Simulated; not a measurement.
Saddle point of CH6AlNS, singlet (CH₆AlNS ([CH3][NH][AlH][SH]) → CH₅N ([CH3][NH2]) + AlHS ([AlH][S]) (still joined by a long Al–N bond); bonds formed: N2–H5; bonds broken: S4–H5; bonds weakened to dative contacts: Al1–N2), PBE0-D4/def2-TZVP structure:

```xyz
10
angstrom
Al -1.5543 0.6120 0.1316
N 0.3271 0.4426 0.0924
C 1.0104 -0.8371 0.2446
S -1.6125 0.9697 -1.9389
H -0.1745 0.7248 -1.2030
H -2.4522 0.4475 1.4152
H 0.8938 1.2038 0.4483
H 2.0234 -0.7959 -0.1631
H 1.0730 -1.1643 1.2876
H 0.4658 -1.6031 -0.3147
```

Energies are electronic, without zero-point energy. Barriers and step energies count from the start structure reached by relaxing down the imaginary mode; all methods use the PBE0-D4 structures, on which another method's saddle can fall below an end. Computed with an electronic-structure code (basis: def2-TZVPP, with def2-QZVPP for the basis limit); correlated methods freeze the cores. B3LYP uses VWN-RPA correlation. Extrapolation: Hartree–Fock as exp(−7.88 √X), correlation as X^−2.97.

| method | barrier (eV) | step energy (eV) |
| --- | --- | --- |
| SPW92 | 0.879 | 0.472 |
| PBE-D4 | 1.043 | 0.480 |
| BLYP-D4 | 1.197 | 0.536 |
| r2SCAN-D4 | 1.159 | 0.511 |
| B97M-V | 1.298 | 0.514 |
| PBE0-D4 | 1.196 | 0.505 |
| B3LYP-D4 | ? | 0.558 |
| r2SCAN0-D4 | 1.265 | 0.521 |
| BHLYP-D4 | 1.505 | 0.585 |
| CAM-B3LYP-D4 | 1.403 | 0.618 |
| wB97X-V | 1.408 | 0.609 |
| wB97M-V | 1.363 | 0.557 |
| B2PLYP | ? | 0.555 |
| PBE-QIDH | 1.298 | 0.530 |
| RPA on PBE | ? | 0.581 |
| HF | 1.877 | 0.595 |
| MP2 | 1.290 | 0.551 |
| CCSD | 1.498 | 0.592 |
| CCSD(T) | 1.387 | 0.558 |

(1) Fill in the withheld barriers. (To be estimated.)

No T1 diagnostic of these runs exceeds 0.016.

Results:

(1) Computed: B3LYP-D4 1.314; B2PLYP 1.338; RPA on PBE 1.386 eV. Each is the energy of the saddle less that of the start structure, by the same method.

For comparison, the barrier by CCSD(T) at an estimated basis limit (MP2 extrapolated from triple and quadruple zeta, plus CCSD(T) − MP2 in triple zeta) is 1.353 eV.

Labels in which every atom is bracketed show which atoms are joined, not bond orders.

For scale, one of the runs: CCSD(T)/def2-TZVPP, 230 basis functions, launched by `dft run in.yaml --threads 4 --pin off --events-out ev --progress --plain --max-ram 9574MiB`. Hardware: 4 CPU threads of an Arm Neoverse V1, shared host. Wall time 59 s; peak host memory 3.7 GiB.
